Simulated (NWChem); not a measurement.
```
          SMILES   formula  geometry optimised at
-  -------------  --------  ---------------------
A     O=C=NB(O)C  C2H4BNO2          PBE0/def2-SVP
B  [Sr]([F])[Cl]     SrClF          PBE0/def2-SVP
C   [Cd]([F])[I]      CdIF          PBE0/def2-SVP
D    [F][Sr][SH]     SrHSF          PBE0/def2-SVP
```

**Question.** Rank by dipole moment, lowest first, as NWChem gives it at LC-wPBE (HJS exchange hole, range parameter 0.4 per bohr)/def2-SVP; def2 core potentials past Kr. Flexible species stand in one conformer each, which need not be the lowest.

**Answer.** C (0.62 D), A (3.64 D), B (5.70 D), D (7.04 D)
